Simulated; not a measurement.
Results of a calculation; reference values are marked as such.
Problem. Code: a radial shooting solver on a logarithmic mesh with Libxc functionals. Model: non-relativistic Kohn-Sham, LB94 model potential, spin-unpolarised, spherical densities, point nucleus. Response by self-consistent Sternheimer equations with the Hartree and adiabatic LDA kernel. For heavy and open-shell atoms this level of theory can miss by tens of per cent. Rank Pm, Ge, Eu+, Lr, Mo3+, Cl+ (NIST ground configurations) by static dipole polarisability, largest first.

Solution. Pm 175.1, Lr 173.6, Eu+ 69.07, Ge 36.76, Cl+ 8.859, Mo3+ 5.501 bohr^3.

Time and hardware: 6 timed runs behind this needed 0.22 to 1.2 s of wall time each (median 0.6 s), on one thread (processor not recorded).
